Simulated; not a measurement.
A set of 12 reactions (hydrogenolysis), with CCSD(T)/CBS values in kJ/mol:

| reaction | ΔE |
| --- | --- |
| `[SiH3][O][Mg][SH]` + H₂ → `[MgH][O][SiH3]` + H₂S | 113.3 |
| `N[SiH](F)[Si](N)(Cl)Cl` + H₂ → `N[SiH2][Si](N)(Cl)Cl` + H–F | 132.0 |
| `C[C](C)([AlH2])S` + H₂ → `CC(C)S` + `[AlH3]` | -34.9 |
| `COC(N)(F)F` + H₂ → `COC(F)F` + NH₃ | -40.8 |
| `NB(F)Br` + H₂ → `FBBr` + NH₃ | 99.2 |
| `B[Si](C)(F)Cl` + H₂ → `B[SiH](C)Cl` + H–F | 126.0 |
| `[CH3][Sb]([NH2])[SH]` + H₂ → `[NH2][SbH][SH]` + CH₄ | -30.5 |
| `[NH2][AlH][SiH2]S` + H₂ → `[AlH2][SiH2]S` + NH₃ | 83.5 |
| `C=NC(F)N[SiH3]` + H₂ → `C=NCF` + `N[SiH3]` | -51.7 |
| `F[SiH2]Cl` + H₂ → `F[SiH3]` + HCl | 88.0 |
| `CC[O][GeH]([F])[F]` + H₂ → `C[O][GeH]([F])[F]` + CH₄ | -60.4 |
| `N[SiH]([SiH3])[SeH]` + H₂ → `[SiH3][SiH2][SeH]` + NH₃ | 26.0 |

Gas-phase electronic energies from the program, PBE0-D4/def2-TZVP geometries. CBS: MP2 limit from def2 TZ/QZ plus the TZ coupled-cluster correction, frozen cores. Small cases extrapolate CCSD(T) itself. Functionals use def2-TZVPP. B3LYP here is the variant with VWN-RPA as its local correlation; programs differ in this. Elements past krypton have def2 core potentials. For Br, Ge, Mg, Sb, Se outer-core shells are correlated without core-valence functions, which leaves a few kJ/mol of doubt a bond. Scalar relativity is left out up to krypton. Each species was taken in one conformer, which may not be the lowest.

(1) Give the mean, mean absolute and largest difference (level minus CCSD(T)/CBS, kJ/mol) for: PBE-D4, r2SCAN-D4, PBE0-D4, B3LYP-D4, ωB97X-V, ωB97M-V, B2PLYP, SCS-MP2/def2-TZVPP, HF/def2-QZVPP, MP2/def2-QZVPP, SCS-MP2/def2-QZVPP, HF/CBS(def2), MP2/CBS(def2), CCSD/CBS(def2). (Estimate.)

The largest T1 diagnostic in the set is 0.013, for `[NH2][SbH][SH]` (customary mark 0.02).

CCSD(T)/CBS is a level of theory with its own doubt, and the functionals carry their triple-zeta basis error, so these figures describe this set and don't rank the functionals.

Results:

(1) Computed: 
```
             level   mean  mean absolute  largest
            PBE-D4   -0.3            3.4     -7.5
         r2SCAN-D4    3.8            5.1      9.9
           PBE0-D4   -2.8            3.9     -9.3
          B3LYP-D4   -0.8            4.0     -9.3
           ωB97X-V   -1.6            4.7    -10.5
           ωB97M-V    0.1            4.0     -9.6
            B2PLYP   -3.7            5.1    -12.2
SCS-MP2/def2-TZVPP   -1.5            2.2     -5.1
     HF/def2-QZVPP  -16.3           16.9    -41.2
    MP2/def2-QZVPP    5.0            5.0      7.6
SCS-MP2/def2-QZVPP    0.0            1.8      3.4
      HF/CBS(def2)  -16.3           16.9    -41.1
     MP2/CBS(def2)    5.9            5.9     10.6
    CCSD/CBS(def2)   -3.7            3.7     -7.3
```

Wall times of runs on species here (2 to 14 atoms): PBE-D4/def2-TZVPP single point (32 runs), 0.1 to 17 s each on 2 to 4 threads, plus one NVIDIA H100 GPU for 4 of the runs; B97M-V/def2-TZVPP single point (25 runs), 0.15 to 24 s each on 2 to 4 threads, plus one NVIDIA H100 GPU for one of the runs; wB97M-V/def2-TZVPP single point (32 runs), 0.15 to 22 s each on 2 to 4 threads, plus one NVIDIA H100 GPU for 4 of the runs; PBE0-D4/def2-TZVP vibrational analysis (25 runs), 0.15 s to 3.9 min each on 2 to 4 threads, plus one NVIDIA H100 GPU for 2 of the runs. They ran on various AMD EPYC, Arm Neoverse and Intel Xeon processors (where recorded). Some hosts and some GPUs were shared, and the program was a development build.
